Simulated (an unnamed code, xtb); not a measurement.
# Relative energy of two isomers of C2H9NSi3

Structure I: `C[SiH2][SiH2][SiH2]C#N`, a singlet. Structure II: `C[Si@@H](C#N)[SiH2][SiH3]`, a singlet. Both are isolated molecules in the gas phase, relaxed with B3LYP/def2-SVP; each stands in its lowest conformer found.

Quicker runs give these differences E(II) − E(I): GFN2-xTB −0.07 kJ/mol; HF/STO-3G −4.47 kJ/mol (at GFN2-xTB geometries); r2SCAN-D4/def2-SVP −6.71 kJ/mol (at GFN2-xTB geometries).

Estimate E(II) − E(I) at the level CCSD(T)/def2-SVP + ΔMP2/def2-TZVPP.

Calculated at CCSD(T)/def2-SVP + ΔMP2/def2-TZVPP: E(II) − E(I) = −6.63 kJ/mol, so structure II lies lower.

Level by level:

| level | geometry | E(II) − E(I) (kJ/mol) | departure from the last row (kJ/mol) | job, with rough time for the two |
| --- | --- | --- | --- | --- |
| GFN2-xTB | GFN2-xTB | −0.07 | +6.56 | optimisation |
| HF/STO-3G | GFN2-xTB | −4.47 | +2.16 | single point, 0.58 s |
| r2SCAN-D4/def2-SVP | GFN2-xTB | −6.71 | −0.08 | single point, 7.8 s |
| B3LYP/def2-SVP | B3LYP/def2-SVP | −5.44 | +1.19 | optimisation, 86 s |
| HF/def2-SVP | B3LYP/def2-SVP | −5.57 | +1.05 | part of the CCSD(T) run |
| MP2/def2-SVP | B3LYP/def2-SVP | −6.87 | −0.24 | part of the CCSD(T) run |
| CCSD(T)/def2-SVP | B3LYP/def2-SVP | −6.42 | +0.21 | single point |
| CCSD(T)/def2-SVP + ΔMP2/def2-TZVPP | B3LYP/def2-SVP | −6.63 |  | single point, 1.7 min |

As drawn, both hold the same kinds of bond in the same numbers.

GFN2-xTB finds them nearly level. The largest departure from CCSD(T)/def2-SVP + ΔMP2/def2-TZVPP is that of GFN2-xTB, 6.56 kJ/mol. A small imaginary or near-zero mode remains, so no thermal terms are given. The last row adds to CCSD(T) the change of the MP2 difference between the two basis sets, here −0.21 kJ/mol.

The correlated steps freeze 18 core orbitals. Run with the unnamed code, xtb 6.7.1; the last row on 2 threads of Arm Neoverse V2 on a shared host.
